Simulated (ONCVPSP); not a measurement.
## Building the ONCV potential for gallium (LDA (Perdew-Zunger), scalar-relativistic).

```
Element                 : gallium (Ga)
Generator               : ONCVPSP 4.0.1
Type                    : optimised norm-conserving Vanderbilt (ONCV)
Functional              : LDA (Perdew-Zunger)
Relativity              : scalar-relativistic
Frozen core             : [Ar]
Valence charge          : 13
Reference configuration : 3d10 4s2 4p1
Partial waves           : 4s: rc 1.45 bohr, ncon 4, nbas 7, qcut 5 1/bohr, 2 projectors, debl 3.9 Ha; 4p: rc 1.90 bohr, ncon 4, nbas 8, qcut 4 1/bohr, 2 projectors, debl 1.3 Ha; 3d: rc 0.90 bohr, ncon 3, nbas 8, qcut 18.3 1/bohr, 1 projector; f scattering state at 0.04 Ha: rc 1.55 bohr, ncon 3, nbas 7, qcut 6.9 1/bohr, 3 projectors, debl 1.9 Ha
Local potential         : polynomial inside 0.65 bohr (lpopt 5, dvloc0 -1 Ha)
Core correction         : Teter function, fcfact 2.25, rcfact 1.65
```

All-electron outer shells of the reference configuration (LDA (Perdew-Zunger), scalar-relativistic, ld1.x):

| shell | level (eV) | outermost node (bohr) | outermost maximum (bohr) |
| --- | --- | --- | --- |
| 3s | -147.43 | 0.27 | 0.56 |
| 3p | -98.65 | 0.24 | 0.56 |
| 3d | -19.40 | – | 0.53 |
| 4s | -9.17 | 0.81 | 1.87 |
| 4p | -2.74 | 0.87 | 2.53 |

(1) Is a potential produced?

Results:

(1) No. ONCVPSP 4.0.1 stopped with "optimize: ERROR ps0norm > uunorm, code will stop": the continuity conditions at rc already need more norm inside rc than the all-electron wave has, so norm conservation cannot be met. It happened in the s channel.

The ONCVPSP run behind this lasted 0.4 s of wall time on one thread (processor not recorded).
